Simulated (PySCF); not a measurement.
## Shifts of the heteroatoms

Geometry:
| atom | x (Å) | y (Å) | z (Å) |
| --- | --- | --- | --- |
| C1 | -2.282 | -1.064 | -0.491 |
| B2 | -1.310 | 0.170 | -0.338 |
| C3 | -1.938 | 1.615 | -0.451 |
| N4 | 0.118 | -0.015 | -0.101 |
| B5 | 0.749 | -1.298 | -0.332 |
| N6 | 2.146 | -1.446 | -0.100 |
| B7 | 2.971 | -0.387 | 0.377 |
| N8 | 2.327 | 0.862 | 0.613 |
| B9 | 0.940 | 1.077 | 0.377 |
| H10 | -1.978 | -1.969 | 0.052 |
| H11 | -3.311 | -0.797 | -0.203 |
| H12 | -2.329 | -1.337 | -1.562 |
| H13 | -2.859 | 1.605 | -1.055 |
| H14 | -2.243 | 1.936 | 0.563 |
| H15 | -1.261 | 2.390 | -0.834 |
| H16 | 0.123 | -2.244 | -0.742 |
| H17 | 2.566 | -2.347 | -0.286 |
| H18 | 4.155 | -0.540 | 0.572 |
| H19 | 2.877 | 1.638 | 0.957 |
| H20 | 0.472 | 2.165 | 0.605 |

- σ from GIAO-PBE0/pcSseg-1
- coordinates at the PBE0-D3(BJ)/def2-SVP level
- program: PySCF 2.14.0 with density-fitted response routines
- one conformer, gas phase, fast rotation and ring inversion assumed for equivalent nuclei, no relativistic terms

Question: Where does 15N resonate?

Answer: 
```csv
atoms,environment,σ (ppm),δ (ppm)
N4,"nitrogen bonded to 3 B, in a 6-membered ring",72.3,-216.6
N6/N8,"nitrogen bonded to 2 B, H, in a 6-membered ring",116.8,-257.4
```

Shieldings were converted by a linear fit to measured shifts: 15N: δ = -150.45 − 0.916σ (rms 7.2 ppm, 79 shifts vs CH3NO2, solution or neat liquid). Occasional misses reach two or three times the rms, and more in compound classes unlike the fitted ones.

On a 600 MHz spectrometer 15N resonates near 60.8 MHz, so 1 ppm is 60.8 Hz.

Timing: the PBE0/pcSseg-1 NMR shielding run behind this (20 atoms in its input) took 1.9 min of wall time on one thread of Intel Xeon at 2.5 GHz, with a peak memory of 0.92 GiB. The host was shared with other jobs.
